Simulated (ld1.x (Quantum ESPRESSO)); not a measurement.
## An all-electron radial function and its pseudo partner (americium)

Columns: radius, all-electron u(r) and pseudo u(r) of the 6s shell (level -64.49 eV) of americium in the configuration [Xe] 4f14 5d10 5f7 6s2 6p6 6d0 7s0 7p0; PBE, scalar-relativistic, RRKJ scheme, ld1.x (Quantum ESPRESSO) 7.5.

| r (bohr) | all-electron | pseudo |
| --- | --- | --- |
| 0.150 | 0.0361 | -0.1122 |
| 0.300 | -0.2144 | -0.2274 |
| 0.450 | 0.4987 | -0.3482 |
| 0.600 | 0.4467 | -0.4763 |
| 0.750 | -0.0717 | -0.6102 |
| 0.900 | -0.5772 | -0.7422 |
| 1.050 | -0.8926 | -0.8567 |
| 1.200 | -1.0201 | -0.9320 |
| 1.350 | -1.0153 | -0.9493 |
| 1.500 | -0.9339 | -0.9035 |
| 1.650 | -0.8168 | -0.8084 |
| 1.800 | -0.6903 | -0.6892 |
| 1.950 | -0.5691 | -0.5691 |
| 2.100 | -0.4606 | -0.4606 |
| 2.250 | -0.3675 | -0.3675 |
| 2.400 | -0.2900 | -0.2900 |
| 2.550 | -0.2268 | -0.2268 |
| 2.700 | -0.1761 | -0.1761 |
| 2.850 | -0.1360 | -0.1360 |
| 3.000 | -0.1045 | -0.1045 |
| 3.150 | -0.0799 | -0.0799 |
| 3.300 | -0.0610 | -0.0610 |
| 3.450 | -0.0463 | -0.0463 |
| 3.600 | -0.0351 | -0.0351 |
| 3.750 | -0.0265 | -0.0265 |
| 3.900 | -0.0200 | -0.0200 |

(1) How many radial nodes do the two functions have?

(2) At about which radius was the pseudo-wave matched?

(3) Is the pseudo-wave norm-conserving?

Answers

(1) The all-electron 6s function has n − l − 1 = 5 (the table is too coarse to show those close to the nucleus); the pseudo-wave has 0, since the states of the same l below it are removed with the core.

(2) 2.05 bohr, where the columns begin to agree (steps of 0.15 bohr).

(3) Yes: the RRKJ scheme keeps the norm inside the radius equal to the all-electron one, which fixes the energy derivative of the logarithmic derivative at the level.

Timing: the run behind this took 2 s of wall time on one thread (processor not recorded).
